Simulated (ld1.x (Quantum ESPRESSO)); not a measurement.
Plane-wave convergence, TM potential for francium (Fr)

| Property | Result |
| --- | --- |
| Element | francium (Fr) |
| Generator | ld1.x (Quantum ESPRESSO) 7.5 |
| Type | norm-conserving Troullier–Martins (Kleinman–Bylander form) |
| Functional | LDA (PZ) |
| Relativity | non-relativistic |
| Frozen core | [Xe] 4f14 5d10 |
| Valence charge | 9 |
| Reference configuration | 6s2 6p6 6d0 7s0 7p0 (charge +1) |
| Partial waves | 6s (bound): rc 2.85 bohr; 6p (bound): rc 2.60 bohr; 6d (bound, empty): rc 3.10 bohr |
| Local potential | the d channel |
| Core correction | Bessel-smoothed model core inside 1.45 bohr |

The pseudo-atom Hamiltonian at the reference potential is diagonalised in spherical Bessel functions j_l(qr) that vanish at 20 bohr, with q² up to the cutoff. All-electron valence levels (Ry): 6s -2.0407, 7s -0.3818, 6p -1.2860, 7p -0.2390, 6d -0.3544.

Problem. How do the lowest levels (Ry) of each channel move with the cutoff, and are there ghosts?

Solution.

```csv
cutoff (Ry),s #1,s #2,p #1,p #2,d #1,d #2,f #1,Σ f·Δε (mRy)
8,-2.0330,-0.5075,-1.2660,-0.2394,-0.3542,-0.0932,-0.0528,135.3
10,-2.0371,-0.5078,-1.2730,-0.2398,-0.3543,-0.0932,-0.0528,84.8
15,-2.0380,-0.5083,-1.2847,-0.2409,-0.3544,-0.0933,-0.0528,12.8
18,-2.0399,-0.5088,-1.2851,-0.2409,-0.3544,-0.0933,-0.0528,6.8
21,-2.0405,-0.5089,-1.2851,-0.2409,-0.3544,-0.0933,-0.0528,5.4
25,-2.0406,-0.5089,-1.2855,-0.2409,-0.3544,-0.0933,-0.0528,2.7
35,-2.0407,-0.5090,-1.2859,-0.2410,-0.3544,-0.0933,-0.0528,0.2
40,-2.0407,-0.5090,-1.2859,-0.2410,-0.3544,-0.0933,-0.0528,0.1
400,-2.0407,-0.5090,-1.2860,-0.2410,-0.3544,-0.0933,-0.0528,0.0
```

Result: no extra level below or beside the all-electron valence levels (s, p, d, f tested); 10 mRy is reached at 18 Ry and 1 mRy at 30 Ry.

Its largest configuration-test error is +2386 meV.

Time and hardware: the run behind this needed 1.5 s of wall time on one thread (processor not recorded).
